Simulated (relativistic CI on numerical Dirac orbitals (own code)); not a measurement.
# Sensitivity of the levels of Bh30+ to α and to the nuclear radius

Method of calculation: Dirac-Coulomb-Breit CI, KLI orbitals optimised for each configuration, derivatives by finite differences, unscaled Slater integrals, QED left out (own radial code, finite nucleus).

Configuration list (outside the closed core [Kr] 4d10 4f14): 5s2 5p6 5d9, 5s2 5p6 5d8 5f, 5s2 5p5 5d10, 5s2 5p6 5d8 6s, 5s2 5p5 5d9 5f, 5s 5p6 5d10, 5s2 5p6 5d8 6p, 5s2 5p6 5d7 6s2. Levels of other configurations are missing.

With x = (α/α₀)² − 1 an excitation energy changes as ω = ω₀ + qx; K = 2q/ω₀ is the relative enhancement. Terms are leading LS components, so labels can repeat. The field-shift factor is F = δν/δ⟨r²⟩ for the transition from the lowest level.

Lowest level 5s2 5p6 5d9 2D_5/2.

| Level | ω₀ (cm⁻¹) | q (cm⁻¹) | K | F (GHz/fm²) |
| --- | --- | --- | --- | --- |
| 5s2 5p6 5d9 2D_3/2 | 223149 | 226900 | 2.03 | 59.1 |
| 5s2 5p5 5d10 2P°_3/2 | 1411544 | 131000 | 0.186 | 201 |
| 5s2 5p6 5d8 5f 4D°_5/2 | 1423105 | -10580 | -0.0149 | 181 |
| 5s2 5p6 5d8 5f 4F°_7/2 | 1433412 | -5659 | -0.0079 | 184 |
| 5s2 5p5 5d10 2P°_3/2 | 1449163 | 94280 | 0.13 | 201 |
| 5s2 5p6 5d8 5f 2I°_13/2 | 1451076 | -11670 | -0.0161 | 183 |
| 5s2 5p6 5d8 5f 4G°_9/2 | 1453511 | -6635 | -0.00913 | 186 |
| 5s2 5p6 5d8 5f 2F°_5/2 | 1453945 | -4919 | -0.00677 | 186 |
| 5s2 5p6 5d8 5f 4H°_11/2 | 1462640 | -8015 | -0.011 | 185 |
| 5s2 5p6 5d8 5f 2G°_7/2 | 1474509 | -5048 | -0.00685 | 187 |
| 5s2 5p6 5d8 5f 2D°_3/2 | 1476969 | -7475 | -0.0101 | 187 |
| 5s2 5p6 5d8 5f 4I°_15/2 | 1489494 | 33470 | 0.0449 | 205 |
| 5s2 5p6 5d8 5f 2H°_9/2 | 1489810 | -4651 | -0.00624 | 189 |

At this charge energies of transitions that change n are usually good to better than 1 %, and those within a shell (Δn = 0) to a few per cent.
